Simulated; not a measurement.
Reactions of CH$_{8}$AsBSi (`B[AsH]C[SiH3]`).

Calculated with an electronic-structure code (gas phase, PBE0-D4/def2-TZVP geometries, no zero-point term in ΔE). CBS: MP2 limit from def2 TZ/QZ plus the TZ coupled-cluster correction, frozen cores. This one scheme is used for every species. For As outer-core shells are correlated without core-valence functions, which leaves a few kJ/mol of doubt a bond. Scalar relativity is left out up to krypton. One conformer a species, not always the lowest.

```tsv
reaction	CCSD(T)/CBS(def2) (kJ/mol)
`B[AsH]C[SiH3]` + `CNBN` → `BNBNC` + `[SiH3]C[AsH2]`	?
`B[AsH]C[SiH3]` + `C=[C](C)[AlH][CH3]` → `B[C](=C)[AlH][CH3]` + `C[AsH]C[SiH3]`	-3
`B[AsH]C[SiH3]` + `C[CH2][Zn][CH3]` → `[BH2][Zn][CH2]C` + `C[AsH]C[SiH3]`	68
`B[AsH]C[SiH3]` + `CC1=CC1` → `BC1=CC1` + `C[AsH]C[SiH3]`	-27
`B[AsH]C[SiH3]` + `C[SiH2][SiH2]S` → `BS[SiH2][SiH2]C` + `[SiH3]C[AsH2]`	-68
`B[AsH]C[SiH3]` + BH₃ → `BB` + `[SiH3]C[AsH2]`	?
```

Task: Fill in the missing values. (Best estimate.)

Result: Computed: `B[AsH]C[SiH3]` + `CNBN` → `BNBNC` + `[SiH3]C[AsH2]`: -95.2 kJ/mol; `B[AsH]C[SiH3]` + BH₃ → `BB` + `[SiH3]C[AsH2]`: +26.8 kJ/mol.

Largest T1 diagnostic: 0.014, for `BS[SiH2][SiH2]C`.

Wall-clock times of runs on species here: PBE0-D4/def2-TZVP vibrational analysis (10 runs), 3.5 s to 3.7 min each. They ran on 2 to 4 threads of various AMD EPYC, Arm Neoverse and Intel Xeon processors (where recorded), plus one NVIDIA H100 GPU for one of the runs. Some shared hosts and GPUs; development build.
